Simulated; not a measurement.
Steps of a relaxation of CH3NSSi (`N#CS[SiH3]`) with RKS PBE-D4/def2-SVP.

```sh
$ dft run in.yaml --threads 2 --pin off --events-out ev --progress --plain --max-ram 4352MiB
```

```yaml
crystal:
  periodic: [false, false, false]
  atoms:
    - {symbol: N, position_ang: [1.055400, -2.537900, 0.801600]}
    - {symbol: C, position_ang: [0.881400, -1.358700, 0.978600]}
    - {symbol: S, position_ang: [0.671500, 0.298800, 1.235300]}
    - {symbol: Si, position_ang: [-0.387000, 0.796800, -0.470000]}
    - {symbol: H, position_ang: [-1.732800, 0.019200, -0.449600]}
    - {symbol: H, position_ang: [-0.757200, 2.256300, -0.451400]}
    - {symbol: H, position_ang: [0.329900, 0.457500, -1.690200]}
basis:
  gaussian: {orbitals: def2-SVP}
hamiltonian: {xc: pbe, dispersion: d4}
relax: {f_tol: 0.03, max_steps: 200}
```

Positions (Å) and forces (eV/Å) along the path, 5 of 5 steps:

```xyz
7
step=1 energy=-21268.5628 eV
N     1.055   -2.538    0.802   -0.389    2.661    0.467
C     0.881   -1.359    0.979    0.339   -2.789   -0.646
S     0.671    0.299    1.235    1.233   -0.051    2.008
Si   -0.387    0.797   -0.470   -2.692    0.014   -1.357
H    -1.733    0.019   -0.450    0.688    0.348   -0.052
H    -0.757    2.256   -0.451    0.303   -0.033    0.240
H     0.330    0.458   -1.690    0.518   -0.151   -0.660
7
step=2 energy=-21268.8070 eV
N     1.027   -2.472    0.779   -0.030    0.105    0.039
C     0.885   -1.319    0.982    0.133   -0.332    0.016
S     0.715    0.338    1.292   -0.001   -0.034    0.072
Si   -0.459    0.739   -0.506   -0.405    0.501    0.024
H    -1.768   -0.018   -0.507    0.220    0.095    0.079
H    -0.668    2.233   -0.356   -0.051   -0.258   -0.108
H     0.330    0.431   -1.729    0.134   -0.076   -0.122
7
step=3 energy=-21268.8253 eV
N     1.054   -2.511    0.809    0.012   -0.084    0.028
C     0.899   -1.358    0.995   -0.030    0.080   -0.087
S     0.707    0.304    1.280    0.018    0.048    0.089
Si   -0.472    0.777   -0.517   -0.006    0.052   -0.012
H    -1.759    0.011   -0.486    0.004    0.005   -0.014
H    -0.705    2.259   -0.393    0.020   -0.095    0.015
H     0.338    0.450   -1.734   -0.018   -0.006   -0.018
7
step=4 energy=-21268.8264 eV
N     1.048   -2.505    0.803    0.000   -0.014    0.031
C     0.896   -1.352    0.992    0.001   -0.005   -0.060
S     0.709    0.311    1.286    0.000    0.020    0.036
Si   -0.469    0.774   -0.515   -0.003    0.019   -0.010
H    -1.756    0.008   -0.488    0.002   -0.003    0.002
H    -0.702    2.250   -0.387    0.002   -0.014    0.002
H     0.336    0.447   -1.736   -0.002   -0.003   -0.001
7
step=5 energy=-21268.8268 eV
N     1.045   -2.511    0.821   -0.003    0.002   -0.004
C     0.895   -1.354    0.986    0.004    0.003    0.007
S     0.714    0.309    1.280   -0.001   -0.007   -0.004
Si   -0.468    0.776   -0.518   -0.001    0.004    0.001
H    -1.751    0.004   -0.490    0.000   -0.001    0.001
H    -0.706    2.250   -0.381    0.000    0.000   -0.002
H     0.333    0.458   -1.744    0.001    0.000    0.001
```

Run time 4.7 s (2 threads of an Intel Xeon Platinum 8488C on a shared host); peak host memory 0.16 GiB.
